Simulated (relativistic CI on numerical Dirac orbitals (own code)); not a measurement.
## Line list: Forbidden lines, Cn⁷⁺

Calculated at this level of theory: Dirac-Coulomb-Breit CI, orbitals from a KLI potential per configuration, model QED, unscaled Slater integrals (own radial code, finite nucleus).

CI space (outside the closed core [Xe] 4f14 5d10 6s2): 5f14.6p6.6d5, 5f14.6p6.6d4.7s, 5f14.6p6.6d4.6f, 5f14.6p6.6d3.7s.7p, 5f14.6p6.6d4.7p, 5f14.6p5.6d6, 5f14.6p6.6d3.6f.7s, 5f14.6p6.6d4.6g, 5f14.6p6.6d4.7d, 5f14.6p6.6d4.8s, 5f14.6p6.6d4.8p, 5f14.6p6.6d4.5g, 5f14.6p6.6d4.7f, 5f14.6p6.6d3.5g.7p, 5f13.6p6.6d6, 5f14.6p6.6d4.9p, 5f14.6p5.6d5.7s, 5f14.6p6.6d3.7s2, 5f14.6p6.6d2.6f.7s2, 5f14.6p6.6d2.7s2.7p, 5f14.6p6.6d2.6g.7s2, 5f14.6p6.6d2.7s2.7d, 5f14.6p6.6d3.7p2, 5f14.6p6.6d2.7s.7p2, 5f14.6p6.6d2.6f.7p2, 5f14.6p6.6d2.7p3, 5f14.6p6.6d2.6g.7p2, 5f14.6p6.6d2.7p2.7d. Double excitations out of closed p, d and f shells are left out; levels of such configurations are missing from the list, as are those of other unlisted configurations, and high levels can miss mixing partners.

| λ vac (Å) | Lower | Upper | Type | A (s⁻¹) | E lower (eV) | E upper (eV) |
| --- | --- | --- | --- | --- | --- | --- |
| 1164.3 | 5f14.6p6.6d5 4P_5/2 [1] | 5f14.6p6.6d4.7s 6D_3/2 [26] | E2 | 3.21e+02 | 0.0000 | 10.6492 |
| 1446.0 | 5f14.6p6.6d5 4P_5/2 [1] | 5f14.6p6.6d4.7s 6D_1/2 [17] | E2 | 4.14e+02 | 0.0000 | 8.5746 |
| 1826.9 | 5f14.6p6.6d5 4P_5/2 [1] | 5f14.6p6.6d5 2D_5/2 [10] | M1 | 8.80e+01 | 0.0000 | 6.7867 |
| 2002.3 | 5f14.6p6.6d5 4D_3/2 [4] | 5f14.6p6.6d5 2S_1/2 [24] | M1 | 5.91e+02 | 4.2725 | 10.4647 |
| 2145.2 | 5f14.6p6.6d5 6S_5/2 [2] | 5f14.6p6.6d5 4P_3/2 [16] | M1 | 4.38e+02 | 2.6665 | 8.4460 |
| 2234.4 | 5f14.6p6.6d5 4G_7/2 [3] | 5f14.6p6.6d5 4F_5/2 [22] | M1 | 3.76e+02 | 4.2393 | 9.7883 |
| 2235.3 | 5f14.6p6.6d5 4G_9/2 [7] | 5f14.6p6.6d5 2G_7/2 [25] | M1 | 1.44e+02 | 5.0295 | 10.5761 |
| 2247.1 | 5f14.6p6.6d5 4D_5/2 [8] | 5f14.6p6.6d5 2G_7/2 [25] | M1 | 1.12e+02 | 5.0585 | 10.5761 |
| 2275.6 | 5f14.6p6.6d5 4G_7/2 [3] | 5f14.6p6.6d5 2H_9/2 [21] | M1 | 1.92e+02 | 4.2393 | 9.6876 |
| 2469.7 | 5f14.6p6.6d5 4G_11/2 [5] | 5f14.6p6.6d5 2H_9/2 [21] | M1 | 1.73e+02 | 4.6675 | 9.6876 |
| 2489.4 | 5f14.6p6.6d5 6S_5/2 [2] | 5f14.6p6.6d5 4D_7/2 [12] | M1 | 1.10e+02 | 2.6665 | 7.6469 |
| 2661.6 | 5f14.6p6.6d5 4G_9/2 [7] | 5f14.6p6.6d5 2H_9/2 [21] | M1 | 5.38e+02 | 5.0295 | 9.6876 |
| 2706.9 | 5f14.6p6.6d5 2F_7/2 [9] | 5f14.6p6.6d5 2G_7/2 [25] | M1 | 2.33e+02 | 5.9958 | 10.5761 |
| 2731.8 | 5f14.6p6.6d5 4G_9/2 [7] | 5f14.6p6.6d5 2G_7/2 [20] | M1 | 1.59e+02 | 5.0295 | 9.5680 |
| 2814.3 | 5f14.6p6.6d5 4G_7/2 [3] | 5f14.6p6.6d5 2F_5/2 [18] | M1 | 1.69e+02 | 4.2393 | 8.6447 |
| 2901.9 | 5f14.6p6.6d5 4P_5/2 [1] | 5f14.6p6.6d5 4D_3/2 [4] | M1 | 6.47e+02 | 0.0000 | 4.2725 |
| 2924.6 | 5f14.6p6.6d5 4P_5/2 [1] | 5f14.6p6.6d5 4G_7/2 [3] | M1 | 2.11e+02 | 0.0000 | 4.2393 |
| 2970.8 | 5f14.6p6.6d5 4D_3/2 [4] | 5f14.6p6.6d5 4P_3/2 [16] | M1 | 5.59e+02 | 4.2725 | 8.4460 |
| 2983.9 | 5f14.6p6.6d5 4G_11/2 [5] | 5f14.6p6.6d5 2I_13/2 [19] | M1 | 8.50e+01 | 4.6675 | 8.8226 |
| 3009.2 | 5f14.6p6.6d5 6S_5/2 [2] | 5f14.6p6.6d5 2D_5/2 [10] | M1 | 9.64e+02 | 2.6665 | 6.7867 |
| 3197.4 | 5f14.6p6.6d5 4G_7/2 [3] | 5f14.6p6.6d5 4G_9/2 [15] | M1 | 1.84e+02 | 4.2393 | 8.1170 |
| 3269.2 | 5f14.6p6.6d5 2F_7/2 [9] | 5f14.6p6.6d5 4F_5/2 [22] | M1 | 1.97e+02 | 5.9958 | 9.7883 |
| 3435.1 | 5f14.6p6.6d5 4D_3/2 [4] | 5f14.6p6.6d5 4D_1/2 [13] | M1 | 3.45e+02 | 4.2725 | 7.8819 |
| 3457.3 | 5f14.6p6.6d5 4D_5/2 [8] | 5f14.6p6.6d5 2F_5/2 [18] | M1 | 2.88e+02 | 5.0585 | 8.6447 |
| 3594.3 | 5f14.6p6.6d5 4G_11/2 [5] | 5f14.6p6.6d5 4G_9/2 [15] | M1 | 1.21e+02 | 4.6675 | 8.1170 |
| 3638.5 | 5f14.6p6.6d5 4G_7/2 [3] | 5f14.6p6.6d5 4D_7/2 [12] | M1 | 1.78e+02 | 4.2393 | 7.6469 |
| 3695.0 | 5f14.6p6.6d5 4G_11/2 [5] | 5f14.6p6.6d5 2I_11/2 [14] | M1 | 3.31e+02 | 4.6675 | 8.0230 |
| 4649.8 | 5f14.6p6.6d5 4P_5/2 [1] | 5f14.6p6.6d5 6S_5/2 [2] | M1 | 3.74e+02 | 0.0000 | 2.6665 |
| 4736.9 | 5f14.6p6.6d5 4G_9/2 [7] | 5f14.6p6.6d5 4D_7/2 [12] | M1 | 1.19e+02 | 5.0295 | 7.6469 |
| 5183.1 | 5f14.6p6.6d5 6S_5/2 [2] | 5f14.6p6.6d5 4D_5/2 [8] | M1 | 1.16e+02 | 2.6665 | 5.0585 |

Terms are leading LS components. Brackets give the number of a level in order of energy, since labels repeat. The list gives strong lines, with weight on those to low levels, among the lowest 400 of 9576 levels, so that lines to higher ones, which can be the strongest, are missing. Levels whose partners in the same complex of configurations lie outside the list can be far off, and so can their lines. Rates are taken at the computed energies, electric ones in the length gauge.

At this charge configurations can still be misplaced by up to about 7 % of their energy. Terms inside the open d or f shell come out 10 to 20 % too wide with unscaled integrals. Levels and lines within the n = 5 or 6 shells can be off by up to 10 % or somewhat more, and those that change n by about 2 %, since core polarisation is missing.

LS names give the leading component of a level, which can be under half, so a name can repeat, a term be missing and a line seem to break the LS rules.

Timing: the run behind this took 13 s (wall time) on one thread of Arm Neoverse V1. The host was shared with other jobs.
